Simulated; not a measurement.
## Isomers

Structures of CHBOS, closed shell, relaxed at PBE0-D4/def2-TZVP (vibrations not checked; lower isomers may exist, and structures with a doubtful reference or unclear bonds are left out). Program: an electronic-structure code. Basis: def2-TZVPP. Cores are frozen in the correlated methods. B3LYP uses VWN-RPA correlation.

**Question.** Rank them by CCSD(T) energy, lowest first, and give each one's height above the lowest. Links in brackets join atoms within 1.22 times the sum of their covalent radii (1.1 for two metals). (An estimate is asked for; the value comes from the calculation.)
A.
a complex of BHS ([BH][S]) + CO
```
5
angstrom
B -0.1487 1.0571 -1.0362
C 0.1400 -1.8958 1.7824
S -1.5104 0.3326 -1.4549
O 0.8064 -1.0254 1.5347
H 0.8521 1.5901 -0.7290
```
B.
CHBOS ([OH][B][C][S])
```
5
angstrom
S -2.6729 0.1606 0.1456
C -1.1611 -0.2446 0.0328
B 0.1710 -0.6085 0.0310
O 1.4327 -0.9404 -0.1551
H 1.9365 -1.1341 0.6431
```
C.
CHBOS ([S][C]1[BH][O]1)
```
5
angstrom
S -2.1554 -0.6552 0.1618
C -0.6516 -0.1766 0.0450
B 0.6781 0.4597 -0.0970
O 0.5862 -0.8759 0.1465
H 1.5427 1.2480 -0.2563
```

**Answer.** By the calculation: A (0.00 kcal/mol), C (26.28 kcal/mol), B (38.91 kcal/mol). Heights count from the lowest.

**Question.** Do PBE-D4, r2SCAN-D4, PBE0-D4, B3LYP-D4, wB97M-V, HF, MP2 give the same order? (Judge from chemistry; the calculation decides.)

**Answer.** Computed: All do.

T1 diagnostic: at most 0.020. The restricted Hartree–Fock reference is unstable towards an unrestricted one at one or more of these structures.

For scale, one of the runs: CCSD(T)/def2-TZVPP, 149 basis functions, launched by `dft run in.yaml --threads 2 --pin off --events-out ev --progress --plain --max-ram 4352MiB`. The run took 59 s on 2 CPU threads of an Arm Neoverse V1 (shared host), with 0.96 GiB of host memory at its peak.
